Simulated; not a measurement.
Input:

Input:
```yaml
crystal:
  periodic: [false, false, false]
  atoms:
    - {symbol: Nd, position_ang: [0.00000000, 0.00000000, 0.00000000]}
basis:
  gaussian:
    orbitals: def2-TZVP
hamiltonian:
  xc: {name: wB97M-V}
magnetization: {spin_polarized: true, initial_magnetization: 4}
scf: {lower_state_search: full}
```

Q: What final total energy does it print?

A: -561.23400 Eh (wB97M-V/def2-TZVP). The basis has 93 functions.
